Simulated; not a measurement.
Reactions of `CO[Si]N`.

Gas-phase electronic energies from the program, PBE0-D4/def2-TZVP geometries. CCSD(T)/CBS is the MP2 limit (def2-TZVPP, def2-QZVPP) plus CCSD(T) − MP2 in def2-TZVPP, frozen cores. This one scheme is used for every species, atoms too. No spin–orbit coupling; open shells (•) take unrestricted orbitals. Spin–orbit coupling would lower the free atoms: a little for C, O, Si. Each species was taken in one conformer, which may not be the lowest.

| reaction | CCSD(T)/CBS(def2) (kcal/mol) |
| --- | --- |
| `CO[Si]N` → `[CH2]` (triplet) + `N[Si]O` | ? |
| `CO[Si]N` + `[SiH3]N[SiH3]` → `N[Si]N([SiH3])[SiH3]` + CH₃OH | ? |
| `CO[Si]N` + H₂O → `CO[Si]O` + NH₃ | -9.2 |
| `CO[Si]N` + `C=NC(=N)O` → `C=N/C(O)=N\C` + `N[Si]O` | -4.8 |
| `CO[Si]N` + `[NH2][Al]([NH2])[SH]` → `N[Si]S` + `C[O][Al]([NH2])[NH2]` | 4.2 |
| `CO[Si]N` + CH₃OH → `CO[Si]OC` + NH₃ | -7.2 |
| `CO[Si]N` + H₂ → `N[SiH]` + CH₃OH | 28.9 |
| `CO[Si]N` → C• + 5 H• + N• + O• + Si• | 800.9 |
| `CO[Si]N` + NH₃ → `N[Si]N` + CH₃OH | ? |
| `CO[Si]N` → `N[SiH]` + `C=O` | 58.8 |

Fill in the missing values. (An estimate is asked.)

The calculation gave: `CO[Si]N` → `[CH2]` (triplet) + `N[Si]O`: +92.2 kcal/mol; `CO[Si]N` + `[SiH3]N[SiH3]` → `N[Si]N([SiH3])[SiH3]` + CH₃OH: +8.9 kcal/mol; `CO[Si]N` + NH₃ → `N[Si]N` + CH₃OH: +10.4 kcal/mol.

Largest T1 diagnostic: 0.015, for `C=O`.

Wall-clock times of runs on species here (2 to 13 atoms): PBE0-D4/def2-TZVPP single point (19 runs), 0.05 to 4.9 s each; PBE0-D4/def2-TZVP vibrational analysis (19 runs), 0.15 s to 4.2 min each. They ran on 2 to 4 threads of various AMD EPYC and Arm Neoverse processors (where recorded). Some hosts were shared with other jobs. The program was a development build.
